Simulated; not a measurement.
Born–Oppenheimer molecular dynamics of CH$_{7}$SSbSi (11 atoms, charge 0, multiplicity 1). It starts at the highest image of a converged band, a first-order saddle point between two minima.

All numbers below come from RKS PBE0-D4/def2-SVP.

```yaml
ensemble: NVE (velocity Verlet)
time_step: 0.5 fs
steps_asked: 200
starting_velocities_drawn_for: 100 K
seed: 2829
```

First frame:

```xyz
11
Properties=species:S:1:pos:R:3
C -0.644 1.923 0.510
Si -0.605 0.230 -0.275
S 1.446 -0.541 -0.231
Sb 0.651 -3.117 -0.599
H -0.323 1.875 1.561
H 0.021 2.618 -0.026
H -1.666 2.333 0.478
H -0.968 0.254 -1.718
H -1.434 -0.761 0.473
H 2.292 -3.440 -1.003
H 1.295 -1.429 0.851
```

Question: How far do the bonds stretch over the last three quarters of this one trajectory? (Pairs bonded in most of those frames.)

Answer: 
```csv
bond,mean (Å),spread (Å),shortest,longest
C1–Si2,1.876,0.009,1.86,1.89
C1–H5,1.102,0.010,1.08,1.12
C1–H6,1.101,0.014,1.08,1.12
C1–H7,1.104,0.011,1.09,1.12
Si2–S3,2.204,0.013,2.18,2.24
Si2–H8,1.486,0.006,1.48,1.50
Si2–H9,1.488,0.017,1.46,1.52
S3–Sb4,2.626,0.058,2.53,2.71
S3–H11,1.367,0.009,1.35,1.38
Sb4–H10,1.724,0.002,1.72,1.73
```

Mean temperature of the second half: 191 K. The conserved energy stayed within 0.05 meV per atom of its start (net change 0.017 meV per atom), so the integration is sound. The kinetic energy rose, since the run started high on the potential surface and went downhill. A run of 0.1 ps of so small a system gives no equilibrium averages. The orbitals stay closed-shell, which can raise the energy where a bond breaks towards radicals; this wasn't checked here.

The run took 10 min on 2 threads of Arm Neoverse V2, on a shared host, peak memory 0.27 GiB.
